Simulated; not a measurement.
Reaction (isomerisation): `N[C@@H]1N[Si@@H](O)S1` → `N=C[Si](N)(O)S`

Computed with an electronic-structure code on PBE0-D4/def2-TZVP structures; ΔE is electronic, products minus reactants. CCSD(T)/CBS adds triple-zeta CCSD(T) − MP2 to the extrapolated MP2 energy (def2 sets, frozen cores). DFT in def2-TZVPP. B3LYP here is the variant with VWN-RPA as its local correlation; programs differ in this. Each species was taken in one conformer, which may not be the lowest.

(1) Is it downhill or uphill in electronic energy at CCSD(T)/CBS, and by how much? (Estimate.)

(2) What do these levels give: PBE-D4, PBE0-D4, B3LYP-D4, ωB97X-V, ωB97M-V, B2PLYP, PBE0, SCS-MP2/def2-TZVPP, MP2/def2-QZVPP, SCS-MP2/def2-QZVPP, MP2/CBS(def2), CCSD/CBS(def2)? (Best estimate.)

Largest T1 diagnostic among the species: 0.012.

## Answers

(1) The calculation gave: Downhill: ΔE = -6.8 kcal/mol.

(2) Computed: PBE-D4 -3.5, PBE0-D4 -2.3, B3LYP-D4 -8.0, ωB97X-V -4.7, ωB97M-V -6.3, B2PLYP -7.5, PBE0 -2.4, SCS-MP2/def2-TZVPP -6.6, MP2/def2-QZVPP -4.1, SCS-MP2/def2-QZVPP -6.2, MP2/CBS(def2) -3.8, CCSD/CBS(def2) -7.2 kcal/mol.

From PBE to PBE0 (25 % exact exchange), in def2-TZVPP and without D4, ΔE moves by +1.2 kcal/mol. In def2-TZVPP, CCSD(T) changes the Hartree–Fock value by +3.0 kcal/mol (the triples alone add +0.4 kcal/mol) and MP2 changes it by +6.0 kcal/mol.

Wall times of runs on species here (12 atoms): PBE-D4/def2-TZVPP single point (2 runs), 2.7 to 3 s each; B3LYP-D4/def2-TZVPP single point (2 runs), 3.3 to 4.2 s each; CCSD(T)/def2-TZVPP single point (2 runs), 6.5 to 7 s each; PBE0-D4/def2-TZVP relaxation (2 runs), 23 to 31 s each. They ran on one NVIDIA H100 GPU, with 2 threads of AMD EPYC 7R13. The hosts and some GPUs were shared, so the times are rough. The program was a development build.
